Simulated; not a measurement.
Consider the substitution at a C–In bond: `[GeH3][O][CH2][InH2]` + H–F → `FC[O][GeH3]` + `[InH3]`.

Program: an electronic-structure code. Geometries: PBE0-D4/def2-TZVP. ΔE: electronic, gas phase. CBS: MP2 limit from def2 TZ/QZ plus the TZ coupled-cluster correction, frozen cores. This one scheme is used for every species. DFT in def2-TZVPP. def2 core potentials past Kr. For Ge, In outer-core shells are correlated without core-valence functions, which leaves a few kJ/mol of doubt a bond. Scalar relativity is left out up to krypton. One conformer a species, not always the lowest.

`[GeH3][O][CH2][InH2]`:

Cartesian coordinates in Å:
```
Ge -0.629 0.909 1.868
O -0.258 -0.327 0.637
C 0.237 0.135 -0.605
In 0.607 -1.543 -1.939
H 0.659 1.697 2.180
H -1.137 0.132 3.088
H -1.699 1.863 1.302
H 1.176 0.698 -0.485
H -0.469 0.821 -1.097
H 1.222 -1.229 -3.530
H 0.293 -3.157 -1.419
```

H–F:

Z-matrix (Å, degrees):
```
F
H 1 0.920
```

`FC[O][GeH3]`:

Cartesian coordinates in Å:
```
F 0.877 -1.684 0.394
C -0.438 -1.241 0.374
O -0.614 -0.281 -0.575
Ge 0.314 1.255 -0.448
H -1.066 -2.101 0.125
H -0.648 -0.880 1.391
H 1.721 1.052 -1.020
H -0.506 2.243 -1.282
H 0.359 1.638 1.042
```

`[InH3]`:

```xyz
4

In    0.000    0.000    0.000
H    -1.585   -0.417    0.536
H     1.167   -1.236   -0.284
H     0.417    1.654   -0.252
```

| level | ΔE (kJ/mol) |
| --- | --- |
| PBE-D4 | 3.0 |
| LC-ωPBE | -7.8 |

Q: What does CCSD(T)/CBS give? (Estimate.)

A: the program gave: +16.2 kJ/mol. The listed levels differ from it by -13.2, -24.0 kJ/mol.

Q: What do rigid-rotor, harmonic-oscillator terms from PBE0-D4/def2-TZVP frequencies (298.15 K, 1 bar) make of the CCSD(T)/CBS value? (Estimate.)

A: The calculation gave: ΔZPE = +1.1 kJ/mol, ΔH = +13.2 kJ/mol, ΔS = -10 J/(mol·K), ΔG = +16.2 kJ/mol. Modes under 50 cm⁻¹ make the entropy rough.

Largest T1 diagnostic among the species: 0.014.

The D4 term adds +6.9 kJ/mol with B3LYP and +3.9 kJ/mol with PBE0; it sums over pairs of atoms, weighted by their polarisabilities, and B3LYP, whose exchange is more repulsive, gets the larger term. In def2-TZVPP, CCSD(T) changes the Hartree–Fock value by +37.6 kJ/mol (the triples alone add +3.8 kJ/mol) and MP2 changes it by +50.2 kJ/mol. At CCSD(T), def2-SVP lies −37.1 kJ/mol from the extrapolated value and def2-TZVPP −9.3 kJ/mol.

CCSD(T)/CBS has its own doubt, a few kJ/mol and more with outer-core shells, so smaller differences from it don't rank the levels.

B3LYP here is the variant with VWN-RPA as its local correlation; programs differ in this.

Wall times of runs on species here (2 to 11 atoms): PBE-D4/def2-TZVPP single point (4 runs), 0.2 to 1.6 s each on 2 to 4 threads; PBE0-D4/def2-TZVPP single point (4 runs), 0.15 to 2.2 s each on 2 to 4 threads; LC-wPBE/def2-TZVPP single point (2 runs), 1.7 to 1.9 s each on 4 threads; PBE0-D4/def2-TZVP relaxation (4 runs), 0.76 to 28 s each on 2 to 4 threads; CCSD(T)/def2-TZVPP single point (4 runs), 0.25 to 78 s each on 2 to 4 threads; PBE0-D4/def2-TZVP vibrational analysis (4 runs), 1.2 s to 1.9 min each on 2 to 4 threads. They ran on AMD EPYC 7B13 or Intel Xeon 6975P-C (where recorded). Some hosts were shared, and the program was a development build.
